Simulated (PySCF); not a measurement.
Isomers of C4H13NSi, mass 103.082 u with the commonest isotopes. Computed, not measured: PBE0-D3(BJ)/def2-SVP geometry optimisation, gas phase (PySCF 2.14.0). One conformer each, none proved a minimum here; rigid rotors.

Problem. Order these by radius of gyration √(Σ m r²/M), largest first.
A. SiH3(NEt2), `CCN(CC)[SiH3]`
B. `[H][Si](C)(C)NCC` (SiHMe2(NHEt))
C. SiH3(NHtBu), `[H][Si]([H])([H])NC(C)(C)C`
D. SiMe3(NHMe) (`CN[Si](C)(C)C`)

Solution. B (2.007 Å), A (1.911 Å), C (1.867 Å), D (1.832 Å).

Problem. Order these by rotational constant A, smallest first.
A. SiH3(NHtBu) (`[H][Si]([H])([H])NC(C)(C)C`)
B. SiMe3(NHMe), `CN[Si](C)(C)C`
C. `[H][Si]([H])([H])N(CC)CC` (SiH3(NEt2))
D. `[H][Si](C)(C)N(C)C` (SiHMe2(NMe2))
E. `[CH3:1][CH2:2][CH2:3][N:4]([CH3:5])[SiH3:6]` with C1–C2–C3–N4 -59°, C2–C3–N4–C5 -71°
F. SiHMe2(NHEt) (`[H][Si](C)(C)NCC`)

Solution. C (2623 MHz), B (3044 MHz), D (3472 MHz), E (3947 MHz), A (4286 MHz), F (4451 MHz).

Problem. Order these by rotational constant B, smallest first.
A. `[H][Si](C)(C)N(C)C` (SiHMe2(NMe2))
B. `CN[Si](C)(C)C` (SiMe3(NHMe))
C. `[CH3:1][CH2:2][CH2:3][N:4]([CH3:5])[SiH3:6]` with C1–C2–C3–N4 -59°, C2–C3–N4–C5 -71°
D. SiHMe2(NHEt), `[H][Si](C)(C)NCC`
E. SiH3(NHtBu) (`[H][Si]([H])([H])NC(C)(C)C`)
F. SiH3(NEt2), `CCN([SiH3])CC`

Solution. D (1533 MHz), E (1686 MHz), C (1733 MHz), B (1938 MHz), A (2033 MHz), F (2407 MHz).

| SMILES | point group | Ia (u·Å²) | Ib (u·Å²) | Ic (u·Å²) | κ | μa (D) | μb (D) | μc (D) |
| --- | --- | --- | --- | --- | --- | --- | --- | --- |
| [H][Si]([H])([H])N(CC)CC | C1 | 192.69 | 209.93 | 350.49 | 0.64 | 0.62 | 0.89 | 0.08 |
| CCCN(C)[SiH3] | C1 | 128.05 | 291.68 | 342.27 | -0.79 | 0.69 | 0.70 | 0.10 |
| CN[Si](C)(C)C | – | 166.04 | 260.84 | 265.23 | -0.94 | 0.26 | 0.28 | 0.40 |
| [H][Si]([H])([H])NC(C)(C)C | – | 117.92 | 299.80 | 301.15 | -0.99 | 1.22 | 0.58 | 0.04 |
| [H][Si](C)(C)N(C)C | C1 | 145.55 | 248.58 | 307.77 | -0.57 | 0.08 | 0.18 | 0.68 |
| [H][Si](C)(C)NCC | C1 | 113.53 | 329.65 | 387.45 | -0.85 | 0.31 | 0.35 | 0.45 |

Cost: 6 timed runs behind this (PBE0-D3(BJ)/def2-SVP geometry optimisation; inputs of 19 atoms) took 33 s to 3.5 min of wall time each (median 89 s), on one thread of various AMD EPYC, Arm Neoverse and Intel Xeon processors (where recorded). Some hosts were shared with other jobs, which can slow a run.
